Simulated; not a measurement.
Species: diphosphane, P₂H₄ (charge 0, singlet), in the anti (trans) conformation at every level, not the gauche form that predominates in the gas phase. SMILES: PP

Atoms: P1, P2, H3, H4, H5, H6. Bonds: P1-P2, P1-H3, P1-H4, P2-H5, P2-H6.

Optimised bond lengths (Å) and angles (degrees) at several levels: SVWN5/def2-TZVP with the program; B3LYP-D3(BJ)/def2-TZVP with the program; PBE0/def2-TZVP with the program.

| coordinate | SVWN5/def2-TZVP | B3LYP-D3(BJ)/def2-TZVP | PBE0/def2-TZVP |
|---|---|---|---|
| P1-P2 | 2.221 | 2.250 | ? |
| P1-H3 | 1.434 | 1.421 | ? |
| P2-P1-H3 | 92.9 | 93.7 | ? |
| H3-P1-H4 | 90.7 | 92.3 | ? |

### Question
Complete the blanks.

### Answer

- P1-P2, PBE0/def2-TZVP: 2.228
- P1-H3, PBE0/def2-TZVP: 1.422
- P2-P1-H3, PBE0/def2-TZVP: 93.7
- H3-P1-H4, PBE0/def2-TZVP: 92.0
